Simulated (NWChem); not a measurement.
System: BNH5F; SMILES of its parts FB.N

The following NWChem deck was run.

```
start job
memory heap 200 mb stack 900 mb global 1100 mb
geometry units angstroms noautoz
  B     -0.661513     0.290233     0.000026
  H     -1.303238     0.208950     1.028442
  H     -1.302441     0.208593    -1.028855
  F      0.333415     1.266501     0.000239
  N      0.234939    -1.151819     0.000668
  H      0.835722    -1.194527    -0.824179
  H     -0.370485    -1.973372     0.002656
  H      0.837775    -1.192082     0.824152
end
basis spherical
  B library 6-31g*
  H library 6-31g*
  F library 6-31g*
  N library 6-31g*
end
dft
  xc xwpbe 1.00 cpbe96 1.0 hfexch 1.00
  cam 0.6 cam_alpha 0.0 cam_beta 1.0
  iterations 150
  vectors input atomic output neutral.movecs
end
task dft energy
charge 1
dft
  odft
  mult 2
  vectors input atomic output cation.movecs
end
task dft energy
```

Geometry: optimised at B3LYP/6-31G* (spherical d).

Ions are spin-unrestricted doublets at the neutral geometry; other ion states weren't tried. Functional: LC-ωPBE (HJS hole) with 6-31G*; the question gives the range parameter ω in 1/bohr.

What results follow from this input? (LC-wPBE (HJS exchange hole, range parameter 0.6 per bohr)/6-31G* (spherical d), vertical spin-unrestricted ions.) Quantities: vertical ionisation energy, ΔSCF (eV); −ε(HOMO) (eV).


```json
{
 "vertical ionisation energy, ΔSCF (eV)": "10.58",
 "−ε(HOMO) (eV)": "10.88"
}
```
